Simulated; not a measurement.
All-electron atom: Rb4+ in [Ar] 3d9.75 4s2 4p3 4f0.25 (fractional occupations, a model configuration). Method: scalar-relativistic Kohn-Sham, OLYP, spin-polarised, spherical densities, finite nucleus; open shells are filled with parallel spins first (spin-orbit coupling, left out, can overturn this in heavy ions); Fermi nuclear charge, rms radius 4.2036 fm; computed with a radial shooting solver on a logarithmic mesh with Libxc functionals.

X-ray form factor f0, the Fourier transform of the density (f0(0) = 33):

sin(theta)/lambda (1/angstrom)  f0 (electrons)
0.05                                    32.635
0.1                                     31.638
0.15                                    30.214
0.2                                     28.556
0.25                                    26.817
0.3                                     25.107
0.4                                     22.009
0.5                                     19.389
0.6                                     17.113
0.8                                     13.239
1                                       10.279
1.25                                     7.899
1.5                                      6.572
2                                        5.190

Run time: the calculation behind this took 0.18 s of wall time on one thread (processor not recorded).
